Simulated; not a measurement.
Reactions of `C=C[CH2][AlH][CH3]`.

Program: an electronic-structure code. Geometries: PBE0-D4/def2-TZVP. ΔE: electronic, gas phase. CCSD(T)/CBS is the MP2 limit (def2-TZVPP, def2-QZVPP) plus CCSD(T) − MP2 in def2-TZVPP, frozen cores. This one scheme is used for every species, atoms too. For atomizations the MP2-based limit and the directly extrapolated one differ by several kJ/mol either way, and by 10 to 25 for some Ge, Se and Sn compounds, so smaller differences from it don't rank the levels. No spin–orbit coupling; open shells (•) take unrestricted orbitals. Spin–orbit coupling would lower the free atoms: a little for Al, C. def2 core potentials past Kr. Bonds to Br, Te are less sure, by a few kJ/mol each and by 10 to 20 or more in all where they break to atoms, as the def2 sets lack core-valence functions. Scalar relativity is left out up to krypton. Each species was taken in one conformer, which may not be the lowest. Close contacts that the SMILES don't draw, and that count in the energies: S···Al 2.56 Å in `[CH3][AlH][O]CS`.

**Question.** Order these by ΔE at CCSD(T)/CBS, lowest first. (An estimate is asked.)
A. `C=C[CH2][AlH][CH3]` + `[SiH3][TeH]` → `[CH3][AlH][Te][SiH3]` + propene
B. `C=C[CH2][AlH][CH3]` + `OCS` → `[CH3][AlH][O]CS` + propene
C. `C=C[CH2][AlH][CH3]` → `C=[CH][Al]([CH3])[CH3]`
D. `C=C[CH2][AlH][CH3]` + HBr → `[CH3][AlH][CH2]Br` + ethylene
E. `C=C[CH2][AlH][CH3]` → Al• + 4 C• + 9 H•
F. `C=C[CH2][AlH][CH3]` + H₂S → `[CH3][AlH][SH]` + propene
G. `C=C[CH2][AlH][CH3]` + dimethylamine → `C=CN(C)C` + `[CH3][AlH][CH3]`
H. `C=C[CH2][AlH][CH3]` + `CO[SiH2]S` → `CO[SiH2][AlH][CH3]` + `C=CCS`

**Answer.** B (-158.9 kJ/mol), A (-127.6 kJ/mol), F (-116.4 kJ/mol), C (-32.6 kJ/mol), G (-2.0 kJ/mol), D (+34.6 kJ/mol), H (+136.2 kJ/mol), E (+5303.4 kJ/mol).

Largest T1 diagnostic: 0.018, for Al•.

Wall-clock times of runs on species here (2 to 14 atoms): PBE0-D4/def2-TZVPP single point (18 runs), 0.25 to 7.5 s each on 2 to 4 threads; PBE0-D4/def2-TZVP vibrational analysis (15 runs), 2.9 s to 3.3 min each on 2 to 4 threads, plus one NVIDIA H100 GPU for one of the runs. They ran on various AMD EPYC, Arm Neoverse and Intel Xeon processors (where recorded). Some hosts and some GPUs were shared, so the times are rough. The program was a development build.
